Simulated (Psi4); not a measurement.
C2H10Ga2O2, singlet, geometry from GFN2-xTB (such geometries of metal compounds can be far from the true shape).

Input for Psi4:
```
memory 2 GB

molecule mol {
0 1
  Ga    1.462777   -0.256891   -0.022862
  Ga   -1.467729    0.286402   -0.204175
  O     0.217631    1.252481    0.035270
  C     0.459174    2.637071    0.279719
  H     1.349725    2.746752    0.905953
  H     0.617188    3.166568   -0.664006
  H    -0.402555    3.071953    0.795050
  H     2.114698   -0.480519    1.359958
  H     2.228218   -0.292676   -1.362608
  O    -0.230896   -1.229889   -0.154595
  C    -0.492776   -2.631886   -0.123250
  H    -1.470697   -2.809697    0.334265
  H    -0.491921   -3.040316   -1.137712
  H     0.280252   -3.134184    0.466102
  H    -2.316579    0.341410    1.085653
  H    -2.030244    0.496666   -1.625967
}

set basis 6-311g**
set reference rks

energy('tpss')
print_variables()
```

**Question.** What nuclear repulsion energy does Psi4 with TPSS/6-311G** give?

**Answer.** 810.5397 Eh

**Question.** Estimate the total energy that TPSS/6-311G** returns for this input.

**Answer.** -4082.4562 Eh

**Question.** What is the computed dipole moment (TPSS/6-311G**)?

**Answer.** 0.36 D

**Question.** Predict the number of basis functions from TPSS/6-311G**.

**Answer.** 220

**Question.** Roughly what does it cost on one core?

**Answer.** roughly 70 core-seconds.
